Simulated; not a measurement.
```yaml
crystal:
  periodic: [false, false, false]
  atoms:
    - {symbol: Mg, position_ang: [2.559658, 0.992053, -0.136437]}
    - {symbol: Mg, position_ang: [-0.612440, -2.189761, -0.183758]}
    - {symbol: Mg, position_ang: [-0.296432, 0.742163, 0.109336]}
    - {symbol: S, position_ang: [1.580162, -1.152510, -0.282152]}
    - {symbol: S, position_ang: [1.037688, 2.708835, 0.198972]}
    - {symbol: S, position_ang: [-2.025981, -0.672919, 1.250974]}
    - {symbol: S, position_ang: [-2.242645, -0.427862, -0.956925]}
basis:
  gaussian: {orbitals: def2-TZVPD, initial_orbitals: start.molden}
total_charge: -1
magnetization: {spin_polarized: true, initial_magnetization: 1}
hamiltonian: {xc: {name: wB97X-V}}
scf: {omitted_lower_state_checks: [starts]}
output: {orbitals: {seedname: orbitals}}
```

The file start.molden holds the orbitals of an earlier run on this structure, at another level or in another basis.

```sh
$ dft run in.yaml --threads 4 --pin off --events-out ev --progress --plain --max-ram 4787MiB
```

**Question.** Does this run fit into the memory that it is given?

**Answer.** No. It has 289 basis functions, and the program plans for 6 GiB where 5 GiB are given.

Run time: the wB97X-V/def2-TZVPD single point behind this (7 atoms in its input) lasted 3.7 s of wall time on 4 threads of Arm Neoverse V2. The host was shared with other jobs. The program was a development build.
